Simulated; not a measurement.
Ideal-gas functions of `F[BH][GaH][F]` at 600 K and 1 bar, from a frequency run at PBE0-D4/def2-TZVP.

Molar mass 120.55 g/mol, point group C1 (symmetry number 1), electronic degeneracy 1, moments of inertia 44.02, 211.148, 237.176 u Å². Harmonic wavenumbers (cm⁻¹, unscaled): 50, 130, 203, 416, 543, 608, 661, 762, 1108, 1306, 1985, 2568.

Use S(trans) = R[1.5 ln M + 2.5 ln T − 1.1517]; rotational temperatures θ = 24.2544 K / I; S(rot) = R[ln(√π/σ · √(T³/θAθBθC)) + 1.5]; for each mode x = 1.438777 ν̃/T, S = R[x/(eˣ − 1) − ln(1 − e⁻ˣ)] and H = RT x/(eˣ − 1); 1 cm⁻¹ = 0.0119627 kJ/mol; R = 8.31446 J/(mol·K).

**Question.** By hand: the entropy, in J/(mol·K).

**Answer.** Translation 183.2. Rotation: θ = 0.551, 0.1149, 0.1023 K, giving 118.0. Vibration, mode by mode: 25.96, 18.04, 14.38, 8.67, 6.68, 5.88, 5.30, 4.37, 2.27, 1.56, 0.41, 0.13, in all 93.7. Electronic 0.0. Sum 394.9 J/(mol·K).

**Question.** By hand: H − E and G − E in kJ/mol, counted from the electronic energy.

**Answer.** Zero-point energy ½ × 10340 × 0.0119627 = 61.8; thermal vibration 26.1; translation, rotation and pV give 4 RT = 20.0. H − E = 107.9 kJ/mol, and G − E = 107.9 − 600 × 394.9/1000 = -129.0 kJ/mol.

Vibration gives 24 % of the entropy, 44.0 J/(mol·K) of it from the modes under 150 cm⁻¹: soft modes count most, and the harmonic formula is weakest for them. The sum counts one conformer and one mirror image; others add a mixing term.

Wall times of runs on this molecule (6 atoms): PBE0-D4/def2-TZVP relaxation, 43 s; PBE0-D4/def2-TZVP vibrational analysis, 85 s. They ran on 2 threads of Arm Neoverse V1. The hosts were shared, and the program was a development build.
